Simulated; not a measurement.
Results of a calculation; reference values are marked as such.
K III, 17 electrons, occupied as [Ne] 3s2 3p5.

Code: a radial shooting solver on a logarithmic mesh with Libxc functionals. Model: non-relativistic Kohn-Sham, LDA (Slater exchange, VWN5 correlation), spin-unpolarised, spherical densities, point nucleus.

Energy parts (hartree):
total: -596.86262
kinetic: 595.87979
electron-nucleus: -1404.43128
Hartree: 242.70766
exchange-correlation: -31.01879

Orbitals (lengths in bohr, moments of r in powers of bohr; <r^-3> diverges for s and p1/2; r(90%) holds 90 % of the orbital's charge):
| orbital | occ. | eigenvalue (hartree) | <r^2> | <1/r> | r(90%) | <r^-3> |
|---|---|---|---|---|---|---|
| 1s | 2 | -129.2946 | 0.008973 | 18.50 | 0.146 | - |
| 2s | 2 | -13.69604 | 0.1813 | 3.755 | 0.610 | - |
| 2p | 6 | -11.14385 | 0.1533 | 3.687 | 0.581 | 152.0 |
| 3s | 2 | -2.05215 | 1.775 | 1.125 | 1.86 | - |
| 3p | 5 | -1.44366 | 2.155 | 1.008 | 2.08 | 16.04 |
| 3d | 0 | -0.57475 | 4.168 | 0.7073 | 3.04 | 0.9451 |
| 4s | 0 | -0.50449 | 12.63 | 0.4005 | 4.86 | - |
| 4p | 0 | -0.37268 | 17.52 | 0.3416 | 5.76 | 2.332 |
| 4f | 0 | -0.13343 | 71.02 | 0.1464 | 11.8 | 0.005554 |

The highest occupied level is 3p at -39.284 eV. The electron density at the nucleus is 4518 e/bohr^3. Virial ratio -V/T = 2.00165.

Run time: the calculation behind this took 0.09 s (wall time) on one thread (processor not recorded).
